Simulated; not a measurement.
Series CuX(THT): PBE-D4/def2-TZVP single points on relaxed structures, gas phase. Binding counts from free atoms in the multiplicity of their measured ground term, without zero-point energy. Singlets are spin-restricted. Names give formal oxidation states. A dash marks a value that wasn't run or was left out as unsound. The structures are stationary points that may keep the symmetry of their start.

```tsv
species	atoms	state	geometry	HOMO (eV)	LUMO (eV)	gap (eV)	vertical IE (eV)	vertical triplet (eV)	binding per atom (eV)	lowest of the spins relaxed	point group (within 0.1 Å)
Cu(THT)F (C4H8CuFS)	15	singlet	PBE-D4/def2-SVP	-5.18	-1.63	3.55	8.59	4.25	4.06	–	–
Cu(THT)(SH) (C4H9CuS2)	16	singlet	B3LYP-D4/def2-SVP	-4.41	-1.49	2.92	7.48	3.86	3.94	–	–
Cu(THT)(CN) (C5H8CuNS)	16	singlet	PBE-D4/def2-SVP	-5.82	-1.99	3.83	8.93	4.40	4.33	–	–
Cu(THT)(NH2) (C4H10CuNS)	17	singlet	PBE0-D4/def2-SVP	-3.91	-1.15	2.76	7.11	3.56	3.95	–	–
```

Question: Estimate the rows for Cu(THT)(vinyl) (C6H11CuS) (singlet, PBE-D4/def2-SVP geometry); Cu(THT)(OtBu) (C8H17CuOS) (singlet, PBE-D4/def2-SVP geometry).

Answer: 
| species | atoms | state | geometry | HOMO (eV) | LUMO (eV) | gap (eV) | vertical IE (eV) | vertical triplet (eV) | binding per atom (eV) | lowest of the spins relaxed | point group (within 0.1 Å) |
| --- | --- | --- | --- | --- | --- | --- | --- | --- | --- | --- | --- |
| Cu(THT)(vinyl) (C6H11CuS) | 19 | singlet | PBE-D4/def2-SVP | -4.61 | -1.43 | 3.18 | 7.56 | – | 4.14 | singlet, of singlet/triplet | – |
| Cu(THT)(OtBu) (C8H17CuOS) | 28 | singlet | PBE-D4/def2-SVP | -4.26 | -1.50 | 2.76 | 7.12 | 3.77 | 4.15 | – | – |

The gap (eV) runs from 2.76 (Cu(THT)(NH2)) to 3.83 (Cu(THT)(CN)). The vertical IE (eV) runs from 7.11 (Cu(THT)(NH2)) to 8.93 (Cu(THT)(CN)). The vertical triplet (eV) runs from 3.56 (Cu(THT)(NH2)) to 4.40 (Cu(THT)(CN)).

Time and hardware: 31 of the runs behind this (inputs of 15 to 28 atoms) took 2.3 s to 2 min of wall time each (median 11 s), on 2 to 4 threads of various AMD EPYC, Arm Neoverse and Intel Xeon processors, plus one NVIDIA H100 GPU for 6 of the runs. Of these: PBE-D4/def2-TZVP single point (19 runs, 15 to 28 atoms), 2.3 to 25 s each on 2 to 4 threads, plus one NVIDIA H100 GPU for 4 of the runs; PBE0-D4/def2-SVP relaxation (17 atoms), 2 min on 4 threads. Each time covers all that its run computed. The hosts and some GPUs were shared with other jobs. The program was a development build.
